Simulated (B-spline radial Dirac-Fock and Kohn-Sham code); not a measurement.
# Core and valence levels of Mt⁶⁷⁺

System: the Mt⁶⁷⁺ ion, [Kr] 4d6 (predicted ground configuration); nuclear rms radius 6.0196 fm (A = 277).

These are calculated numbers from an atomic code on a B-spline grid; the model is Dirac-Fock energy differences between relaxed states, corrected for Breit and QED terms. Electron correlation is not included. Energies are counted from the vacuum level.

All terms are in eV, carry their sign (relaxation lowers the binding energy) and add up to the binding energy; ⟨r⟩ is the mean radius of the orbital in the initial state.

```tsv
subshell	−ε (Koopmans)	relaxation	Gaunt	retardation	QED	binding energy	⟨r⟩ (bohr)
K	182909.5	-83.16	-987.49	96.15	-477.28	181457.7	0.010
L1	40155.0	-33.59	-136.93	11.85	-89.38	39907.0	0.042
L2	39110.4	-40.89	-223.34	16.89	-16.70	38846.4	0.033
L3	29798.8	-30.47	-125.92	32.92	-13.36	29662.0	0.046
M1	13652.3	-9.35	-31.90	3.13	-20.83	13593.4	0.111
M2	13172.3	-10.85	-49.40	3.04	-4.52	13110.6	0.103
M3	10862.0	-7.72	-27.93	7.54	-4.15	10829.8	0.124
M4	10144.5	-10.39	-21.23	2.11	1.08	10116.0	0.106
M5	9735.2	-9.27	-15.42	2.33	0.18	9713.0	0.112
N1	6305.8	-1.57	-10.76	1.21	-6.80	6287.9	0.226
N2	6075.7	-1.80	-16.00	1.11	-1.42	6057.6	0.221
N3	5304.4	-1.26	-9.06	2.68	-1.42	5295.4	0.253
N4,5	4894.3	-1.38	-5.61	0.96	0.13	4888.4	0.248
```

For the deepest level, K (1s), the Breit terms make up -0.491 % of the binding energy, QED -0.263 % and orbital relaxation -0.046 %.

Spin-orbit splittings: 2p 9184.4 eV, 3p 2280.8 eV, 3d 403.0 eV, 4p 762.2 eV.

Going to the tabulated ground configuration of the next ion removes an electron from N4,5 (4d), computed at 4888.4 eV. NIST lists 4830 ± 40 eV as the ionisation energy of this species (theoretical), -58.44 eV from the computed value. Where a p, d or f shell is open in either ion the computed value averages over both j values and all terms, while the table refers to the lowest levels; that difference holds spin-orbit splitting (largest in heavy or highly charged ions), term energies where several electrons share open shells, and correlation, and it can reach 10 % or more.
